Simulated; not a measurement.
Minus the highest occupied eigenvalue as an estimate of the ionisation energy, Bh to Bh16+. The LB94 potential has the -1/r tail that LDA and GGA lack but no energy functional. Calculated with a radial shooting solver on a logarithmic mesh with Libxc functionals: scalar-relativistic Kohn-Sham, LB94 model potential, spin-polarised, spherical densities, finite nucleus; open shells are filled with parallel spins first (spin-orbit coupling, left out, can overturn this in heavy ions); Fermi nuclear charge, rms radius 5.97 fm (estimated from 0.836 A^(1/3) + 0.57 fm).

species      configuration     HOMO  -e(HOMO) (eV)  <r> (bohr)  IE, NIST (eV)       kind
Bh       [Rn] 5f14 6d5 7s2    6d up          9.649        2.13            7.7  semi-emp.
Bh+      [Rn] 5f14 6d4 7s2    6d up         19.018        2.00           17.5  semi-emp.
Bh2+     [Rn] 5f14 6d4 7s1    6d up         28.435        1.94           26.7  semi-emp.
Bh3+         [Rn] 5f14 6d4    6d up         38.576        1.88           37.3  semi-emp.
Bh4+         [Rn] 5f14 6d3    6d up         50.574        1.80           49.0  semi-emp.
Bh5+         [Rn] 5f14 6d2    6d up         63.344        1.73           62.1  semi-emp.
Bh6+         [Rn] 5f14 6d1    6d up         76.860        1.67           74.9  semi-emp.
Bh7+             [Rn] 5f14       5f         133.53       0.816            134     theory
Bh8+             [Rn] 5f13  5f down         156.68       0.801            148     theory
Bh9+             [Rn] 5f12  6p down         177.25        1.22            178     theory
Bh10+            [Rn] 5f11  6p down         197.57        1.19            198     theory
Bh11+            [Rn] 5f10  6p down         218.39        1.17            228     theory
Bh12+             [Rn] 5f9  6p down         239.71        1.15            255     theory
Bh13+             [Rn] 5f8  6p down         261.49        1.13            281     theory
Bh14+             [Rn] 5f7  6p down         283.72        1.11            318     theory
Bh15+             [Rn] 5f6  6p down         307.11        1.10            337     theory
Bh16+             [Rn] 5f5  6p down         330.98        1.08            374     theory

Reference values: NIST Atomic Spectra Database (exp. = measured, semi-emp. = semi-empirical, theory = theoretical value adopted there). Open shells are spherical and high-spin; term and fine-structure splittings are not resolved. Spin-orbit splitting is averaged out at the scalar-relativistic level.

Cost: 17 timed runs behind this took 0.4 to 5.7 s of wall time each (median 0.43 s), on one thread (processor not recorded).
